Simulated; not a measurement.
The berkelium ion Bk87+, configuration [Ne]. Calculated with a radial shooting solver on a logarithmic mesh with Libxc functionals: scalar-relativistic Kohn-Sham, PBE, spin-unpolarised, spherical densities, point nucleus.

Normalised radial functions P(r) = r R(r), r in bohr:

r	1s	2s	2p
0.0005693	2.4663	0.9888	0.0202
0.0007472	2.9373	1.1725	0.0310
0.0009887	3.4966	1.3870	0.0483
0.001308	4.1311	1.6245	0.0750
0.001731	4.8325	1.8769	0.1165
0.00229	5.5789	2.1284	0.1803
0.003006	6.3085	2.3457	0.2745
0.003977	6.9995	2.4995	0.4201
0.005263	7.5351	2.5204	0.6364
0.006963	7.7943	2.3272	0.9494
0.009213	7.6478	1.8290	1.3857
0.01219	6.9984	0.9510	1.9618
0.016	5.8795	-0.2756	2.6422
0.02117	4.3614	-1.8068	3.3955
0.02801	2.7583	-3.3119	4.0463
0.03706	1.4131	-4.3360	4.3601
0.04904	0.5481	-4.4549	4.1112
0.06437	0.1538	-3.6216	3.2805
0.08517	0.0258	-2.2133	2.0683
0.1127	0.0023	-0.9516	0.9599
0.1491	0.0001	-0.2603	0.2967

1s: eigenvalue -141779 eV, 0 radial nodes, <r> = 0.0126 bohr, 90 % of the charge inside 0.0234 bohr. 2s: eigenvalue -34153 eV, 1 radial node at r = 0.0151 bohr, <r> = 0.0521 bohr, 90 % of the charge inside 0.0814 bohr. 2p: eigenvalue -29459 eV, 0 radial nodes, <r> = 0.0491 bohr, 90 % of the charge inside 0.0802 bohr.

The run behind this needed 0.04 s of wall time on one thread (processor not recorded).
